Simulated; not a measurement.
Species: Mo V. Configuration: [Kr] 5s2 (not the ground configuration). Calculated with a radial shooting solver on a logarithmic mesh with Libxc functionals: Dirac Kohn-Sham, B86b exchange with PBE correlation, spin-unpolarised, spherical densities, finite nucleus; Fermi nuclear charge, rms radius 4.4091 fm.

Normalised radial functions P(r) = r R(r) (large component), r in bohr:

```
   r/bohr * 4s1/2, o 5s1/2 (the largest magnitude, 1.13, reaches the edge; | marks zero, & curves that meet)
 0.002081                             |o*
 0.002753                             |o*
 0.003642                             |o *
 0.004781                             |o *
 0.006326                             | o *
  0.00837                             | o  *
  0.01107                             | o  *
  0.01454                             |  o  *
  0.01923                             |  o  *
  0.02545                             | o  *
   0.0334                             |o *
   0.0442                             &
  0.05848                         * o |
  0.07676                     *   o   |
   0.1016                   *     o   |
   0.1344                      *   o  |
   0.1778                             &
   0.2334                             |   o    *
   0.3088                             |      o       *
   0.4086                             |   o      *
   0.5363                          *o |
   0.7096          *         o        |
   0.9388  *                 o        |
    1.232      *                     o|
     1.63                *            |          o
    2.157                         *   |                 o
    2.854                            *|               o
    3.747                             *       o
    4.957                             * o
    6.559                             &
```

4s1/2: eigenvalue -120.87 eV, 3 radial nodes at r = 0.0446, 0.179, 0.512 bohr, <r> = 1.07 bohr, 90 % of the charge inside 1.55 bohr. 5s1/2: eigenvalue -40.655 eV, 4 radial nodes at r = 0.0445, 0.178, 0.494, 1.26 bohr, <r> = 2.42 bohr, 90 % of the charge inside 3.41 bohr.

Time and hardware: the calculation behind this took 0.1 s on one thread (processor not recorded).
